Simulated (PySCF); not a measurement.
## Polarisability and C₆ of At⁻ (astatine, charge -1)

[Rn], closed-shell 1S. Computed with PySCF 2.14 in aug-cc-pwCVTZ-PP with ECP60MDF (8s7p6d4f1g, 96 functions), with scalar relativity through the core potential. Coupled (time-dependent) response in atomic units; α is the mean over directions.

```csv
method,mean α (bohr³),C₆ (like pair),S(−4)
LC-wPBE,71.45,1139,1157
```

S(−4) is the Cauchy moment in α(ω) = α(0) + S(−4) ω² + …

α(iu) at LC-wPBE:

```tsv
u (hartree)	α(iu) (bohr³)
0	71.45
0.0500	68.73
0.100	62.09
0.200	46.66
0.300	34.50
0.500	20.27
0.750	12.15
1.00	8.237
1.50	4.707
2.00	3.156
3.00	1.768
5.00	0.7990
```

For an ion, C₆ is the dispersion term alone; charge-induced terms of lower order in 1/R come first.

Energies and moments cover only the electrons outside the core potential. Spin-orbit coupling, which splits the p, d and f shells strongly at this Z, is absent.
